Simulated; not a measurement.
Computed with LDA/cc-pVTZ // B3LYP-D3(BJ)/def2-TZVP.

Input:
```yaml
crystal:
  periodic: [false, false, false]
  atoms:
    - { symbol: C, position_ang: [-0.166039, 0.000422, -0.056181] }
    - { symbol: Si, position_ang: [1.705186, -0.015013, -0.049725] }
    - { symbol: H, position_ang: [-0.766703, 0.910198, -0.073769] }
    - { symbol: H, position_ang: [-0.781735, -0.899322, -0.042785] }
basis:
  gaussian: { orbitals: cc-pVTZ }
hamiltonian:
  xc: lda
magnetization:
  spin_polarized: true
  initial_magnetization: 2
```

Output:

```
WARN dft: RAYON_NUM_THREADS=2 ignored (pool sized by the plan → 2); use --threads N
Functional definition: SPW92
559 factors; their error is unknown
mean field evaluation 1: about -8885.1757 eV, gradient 5.3e1 eV
mean field evaluation 2: about -8782.7017 eV, gradient 1.0e2 eV
mean field evaluation 4: about -8897.2464 eV, gradient 2.1e1 eV
mean field evaluation 8: about -8901.6803 eV, gradient 1.3e-1 eV
mean field evaluation 16: about -8901.6558 eV, gradient 1.5e-4 eV
mean field evaluation 32: about -8897.6094 eV, gradient 1.4e1 eV
mean field evaluation 64: about -8899.3212 eV, gradient 1.2e0 eV
mean field -8901.65577055 eV, -327.1298158087 hartree, gradient 1.8e-5 eV, S^2 2.003745; 10 other end points of the search recorded, 0 dependent functions left out
reference -8901.65579526 eV, -327.1298167166 hartree; 12, 10 occupied and 80, 82 virtual orbitals, 559 factors
Total energy: -8901.65579526 eV, -327.1298167166 hartree
```
